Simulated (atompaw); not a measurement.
# Fr: PAW (atompaw) pseudisation with LDA (PW92), scalar-relativistic reference atom.

francium (Fr), PAW, made with atompaw 4.2.0.5 (LDA (PW92), scalar-relativistic). Core [Xe] 4f14 5d10, reference 6s2 6p6 6d0 7s0.75 7p0.25. Waves: 6s (bound); 7s (bound); 6p (bound); 7p (bound); 6d (bound, empty); 6d channel at 0.65 Ry. Local part: bessel scheme, radius 2.20 bohr. Core correction: smooth core density matched at 1.85 bohr. Augmentation charge: besselshape compensation charge, radius 2.30 bohr; PAW radius 3.00 bohr; waves and projectors: bloechl.

Problem. Does the generator finish with these settings?

Solution. Yes, a potential is produced.

Problem. Estimate the cutoffs (Ry, on a coarse ladder) from which the occupation-weighted sum of valence levels, in a spherical-Bessel basis at the reference potential, stays within 10 and 1 mRy of its value at 400 Ry.

Solution. 10 Ry and 12 Ry.

Problem. What does a ghost test show?

Solution. No extra level below or beside the all-electron valence levels (s, p, d, f tested).

Problem. Is the overlap operator S = 1 + Σ q|β⟩⟨β| positive definite (Bessel basis up to 400 Ry)?

Solution. Barely: its lowest eigenvalue is 0.005 (d channel).

Problem. Which valence shell sets the plane-wave cutoff?

Solution. 6p: its level needs 10 Ry to come within 1 mRy, against 8 Ry for 6s.

Cost: the atompaw run behind this took 9.7 s (wall time) on one thread (processor not recorded).
